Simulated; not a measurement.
ClH8NSi3 (`[SiH3]N[SiH2][SiH2]Cl`). Charge 0, multiplicity 1.

```xyz
13

Si    0.6901   -1.0935   -1.5246
N    -0.7789   -0.2827   -1.1164
Si   -1.3043    0.2829    0.4270
Si    0.5271    0.9125    1.7513
Cl    1.8244    2.0305    0.5945
H     1.4619   -1.2303   -0.2633
H     1.4867   -0.3350   -2.5245
H     0.4344   -2.4490   -2.0846
H    -1.4281   -0.1239   -1.8742
H    -2.1772    1.4727    0.2284
H    -2.1012   -0.7192    1.1970
H     0.0736    1.7662    2.8806
H     1.2914   -0.2313    2.3088
```

List the harmonic frequencies (cm⁻¹, unscaled) at PBE0-D4/def2-TZVP. (Best estimate.)

The calculation gave: 39, 55, 87, 113, 145, 256, 320, 399, 407, 543, 552, 618, 673, 703, 707, 758, 799, 871, 929, 939, 944, 962, 974, 997, 1205, 2173, 2206, 2208, 2218, 2222, 2230, 2239, 3603.

Is this a minimum?

Yes, all 33 modes are real.

Give the ideal-gas thermochemistry at 298.15 K and 1 bar (rigid rotor, harmonic oscillator; point group C1, symmetry number 1).

Zero-point energy 203.9 kJ/mol; H(298) − E = 231.4 kJ/mol; entropy 411.3 J/(mol·K), of which translation 170.6, rotation 122.3, vibration 118.4; G(298) − E = 108.7 kJ/mol. Modes under 100 cm⁻¹ are hindered rotations or soft bends, so the harmonic entropy is rough.

Rotational constants (cm⁻¹)?

0.07646, 0.04086, 0.03039.

Wall-clock times of runs on this molecule (13 atoms): PBE0-D4/def2-TZVP relaxation, 1.7 min; PBE0-D4/def2-TZVP vibrational analysis, 4 min. They ran on 4 threads of Intel Xeon at 2.5 GHz (where recorded). Some hosts were shared, and the program was a development build.
